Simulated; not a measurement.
The gradient vanishes at this geometry of CH4Cl2Si.

```xyz
8

Cl     1.6464    -1.2472     0.8333
Si    -0.9780    -0.0973    -0.0529
Cl     1.3719     1.6650     0.5535
C      0.9141     0.0761    -0.1051
H     -1.3388    -1.4097    -0.6249
H     -1.3877    -0.0003     1.3587
H     -1.5654     0.9936    -0.8558
H      1.3374     0.0198    -1.1068
```
Charge 0, spin multiplicity 1.

### Question
Minimum or saddle, according to frozen-core MP2/def2-TZVP, restricted?

### Answer
Minimum. Harmonic wavenumbers (cm⁻¹): 156, 190, 221, 297, 524, 625 (the lowest ones). Another start of this set ends 86.5 kcal/mol lower at this level (C[SiH](Cl)Cl; Cs).
